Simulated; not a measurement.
Calculated with an electronic-structure code (gas phase, PBE0-D4/def2-TZVP geometries, no zero-point term in ΔE). CCSD(T)/CBS is the MP2 limit (def2-TZVPP, def2-QZVPP) plus CCSD(T) − MP2 in def2-TZVPP, frozen cores. DFT in def2-TZVPP. Each species was taken in one conformer, which may not be the lowest.

Reaction (redistribution): `C[SiH2][SiH](C)F` + `BC(C)(F)[SiH3]` → `C[SiH2][SiH](F)[SiH3]` + `BC(C)(C)F`

```csv
level,ΔE (kJ/mol)
ωB97X-V,23.7
ωB97M-V,36.0
```

(1) What does CCSD(T)/CBS give? (Estimate.)

Largest T1 diagnostic among the species: 0.013.

## Answers

(1) Computed: +26.4 kJ/mol. The listed levels differ from it by -2.7, 9.6 kJ/mol.

In def2-TZVPP, CCSD(T) changes the Hartree–Fock value by +19.7 kJ/mol (the triples alone add +3.6 kJ/mol) and MP2 changes it by +26.8 kJ/mol. From PBE to PBE0 (25 % exact exchange), in def2-TZVPP and without D4, ΔE moves by −4.4 kJ/mol.

CCSD(T)/CBS has its own doubt, a few kJ/mol and more with outer-core shells, so smaller differences from it don't rank the levels.

Wall-clock times of runs on species here: CCSD(T)/def2-TZVPP single point (4 runs), 3.6 s to 4.3 min each. They ran on 2 to 4 threads of various AMD EPYC and Arm Neoverse processors, plus one NVIDIA H100 GPU for one of the runs. Shared hosts and GPUs; development build.
